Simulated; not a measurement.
Reactions of C3H3F3 (`FCC=C(F)F`).

Calculated with an electronic-structure code (gas phase, PBE0-D4/def2-TZVP geometries, no zero-point term in ΔE). CBS: MP2 limit from def2 TZ/QZ plus the TZ coupled-cluster correction, frozen cores. This one scheme is used for every species, atoms too. Double bonds are as drawn, so ΔE can hold a change between cis and trans. Functionals use def2-TZVPP. B3LYP here is the variant with VWN-RPA as its local correlation; programs differ in this. Open shells (•) are unrestricted, without spin–orbit coupling. Spin–orbit coupling would lower the free atoms: a little for C, F. Bonds to Br are less sure, by a few kJ/mol each and by 10 to 20 or more in all where they break to atoms, as the def2 sets lack core-valence functions. Scalar relativity is left out up to krypton. One conformer a species, not always the lowest.

| reaction | CCSD(T)/CBS(def2) (eV) |
| --- | --- |
| `FCC=C(F)F` + HBr → `FCBr` + `C=C(F)F` | 0.25 |
| `FCC=C(F)F` + H₂ → `F/C=C\CF` + H–F | -0.90 |
| `FCC=C(F)F` → `FC=C(F)F` + `[CH2]` (triplet) | ? |
| `FCC=C(F)F` → 3 C• + 3 F• + 3 H• | 38.41 |
| `FCC=C(F)F` → `C=C(F)C(F)F` | -0.16 |
| `FCC=C(F)F` + NH₃ → `NC=C(F)F` + `CF` | 0.47 |
| `FCC=C(F)F` → `C=CC(F)(F)F` | -0.73 |
| `FCC=C(F)F` + CH₄ → `C/C(F)=C/CF` + H–F | ? |
| `FCC=C(F)F` + H₂ → `C=C(F)F` + `CF` | -0.50 |
| `FCC=C(F)F` → `C=C(F)F` + `[CH]F` | ? |

**Question.** Fill in the missing values. (An estimate is asked.)

**Answer.** The program gave: `FCC=C(F)F` → `FC=C(F)F` + `[CH2]` (triplet): +4.90 eV; `FCC=C(F)F` + CH₄ → `C/C(F)=C/CF` + H–F: -0.47 eV; `FCC=C(F)F` → `C=C(F)F` + `[CH]F`: +3.84 eV.

Largest T1 diagnostic: 0.018, for `[CH]F`.

Wall times of runs on species here (2 to 12 atoms): PBE0-D4/def2-TZVPP single point (17 runs), 0.05 to 7 s each; CCSD(T)/def2-TZVPP single point (17 runs), 0.1 s to 5.3 min each; PBE0-D4/def2-TZVP relaxation (17 runs), 0.15 to 78 s each; PBE0-D4/def2-TZVP vibrational analysis (17 runs), 0.15 s to 4 min each. They ran on 2 to 4 threads of various AMD EPYC, Arm Neoverse and Intel Xeon processors (where recorded). Some hosts were shared, so the times are rough. The program was a development build.
